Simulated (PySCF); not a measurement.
Input for PySCF:
```python
from pyscf import gto, scf, dft

mol = gto.Mole()
mol.atom = '''
    S    -0.000000   -0.000000   -0.950021
    S     0.000000    0.000000    0.950021
'''
mol.basis = '3-21g'
mol.charge = 0
mol.spin = 2
mol.verbose = 4
mol.build()

mf = dft.UKS(mol)
mf.xc = 'lda,vwn'
mf.kernel()
mf.analyze()
```

Task: What does this run give for the HOMO energy, total energy, <S^2>, dipole moment, nuclear repulsion energy?

Result: 
```
Item                             Value
------------------------  ------------
HOMO energy                   -5.96 eV
total energy              -789.6614 Eh
<S^2>                            2.001
dipole moment                   0.00 D
nuclear repulsion energy    71.2981 Eh
```

These values belong to the state on which the SCF converged, which isn't shown to be the lowest.
